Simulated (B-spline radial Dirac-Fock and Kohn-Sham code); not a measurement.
# Scattering functions of Sm²³⁺

System: the Sm²³⁺ ion, configuration [Kr] 4d3.

Input file task.json (cfg lists n, l and occupation; rrms is the nuclear radius in fm):

```json
{"items": [{
  "Z": 62,
  "q": 23,
  "cfg": [[1, 0, 2], [2, 0, 2], [2, 1, 6], [3, 0, 2], [3, 1, 6], [3, 2, 10], [4, 0, 2], [4, 1, 6], [4, 2, 3]],
  "A": 152,
  "rrms": 5.0819,
  "do": ["scatter"],
  "s": [0.0, 0.07, 0.08, 0.1, 0.13, 0.16, 0.19, 0.24, 0.29, 0.36, 0.45, 0.55, 0.68, 0.84, 1.03, 1.27, 1.57, 1.93, 2.38, 2.93, 3.62, 4.46, 5.5],
  "pz": [0, 0.1, 0.15, 0.21, 0.31, 0.45, 0.65, 0.95, 1.4, 2.0, 2.9, 4.2, 6.1, 8.9, 13.0, 19.0, 27.0, 40.0, 58.0, 84.0, 120.0],
  "hv_scatter": [1000, 5000, 17479.3, 20000, 50000, 100000, 500000, 1000000]
}]}
```

Launch: `python xray_run.py task.json out`

These are calculated numbers from a radial atomic solver; the model is relativistic Hartree-Fock (Dirac-Fock) wave functions, averaged over the configuration. f₀ is the Fourier transform of the spherical electron density, S the Waller-Hartree incoherent function, and s = sin θ/λ. The electron scattering factor follows from the Mott-Bethe formula f_e = 0.023934 Å⁻¹·(Z − f₀)/s².

```
s (Å⁻¹)      f₀       S  f_e (Å)
      0  39.000   0.000        –
   0.07  38.814   0.171  113.250
   0.08  38.758   0.222   86.918
    0.1  38.623   0.345   55.951
   0.13  38.367   0.578   33.470
   0.16  38.048   0.864   22.393
   0.19  37.670   1.200   16.131
   0.24  36.918   1.858   10.422
   0.29  36.030   2.615    7.391
   0.36  34.599   3.797    5.060
   0.45  32.532   5.429    3.483
   0.55  30.088   7.272    2.525
   0.68  26.937   9.574    1.815
   0.84  23.444  12.166    1.308
   1.03  20.103  14.880    0.945
   1.27  17.017  17.758    0.668
   1.57  14.194  20.603    0.464
   1.93  11.419  23.313    0.325
   2.38   8.616  26.074    0.226
   2.93   6.434  28.721    0.155
   3.62   5.120  31.164    0.104
   4.46   4.250  33.248    0.069
    5.5   3.307  34.967    0.046
```

f₀ starts at the number of electrons, 39, and has fallen to half at s ≈ 1.08 Å⁻¹. The sum of ⟨r²⟩ over the electrons is 5.163 bohr². For an ion f_e diverges as s goes to zero, because of the net charge.
